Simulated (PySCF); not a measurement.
C3H5ClOSi, SMILES C1=COC[Si@@H]1Cl.

The structure is a stationary point at B3LYP-D3(BJ)/def2-SVP. The structure was generated by enumeration; whether it is a known compound was not checked. Other conformers were not sampled.

Two levels are set side by side: TDDFT-PBE/def2-SVPD (PySCF) and TDDFT-CAM-B3LYP/def2-SVPD (PySCF). Vertical, same geometry. The lowest singlet is HOMO→LUMO 77 %, HOMO→LUMO+1 16 % with PBE and HOMO→LUMO 94 % with the other functional; states are paired by order. Differences are taken from unrounded values.

```
quantity                               TDDFT-CAM-B3LYP
-------------------------------------  ---------------
lowest singlet excitation (eV)                    5.92
lowest triplet excitation (TDA) (eV)              4.02
first bright state (f over 0.05) (eV)             5.92
its oscillator strength                           0.15
```

### Question
What does TDDFT-PBE give, and how far is it from TDDFT-CAM-B3LYP? (Estimate from the structure and the level; the computed values follow.)

### Answer

```
quantity                               TDDFT-PBE  TDDFT-PBE minus TDDFT-CAM-B3LYP
-------------------------------------  ---------  -------------------------------
lowest singlet excitation (eV)              5.29                            -0.63
lowest triplet excitation (TDA) (eV)        3.99                            -0.03
first bright state (f over 0.05) (eV)       5.29                            -0.63
its oscillator strength                     0.09                            -0.07
```

Functionals without exact exchange tend to place singlet excitations lower, as here. Differences between two approximate levels are no errors against the true value.

Rough cost on one machine, each run with all the roots and properties that it gave: TDDFT-CAM-B3LYP against TDDFT-PBE about 8 times.
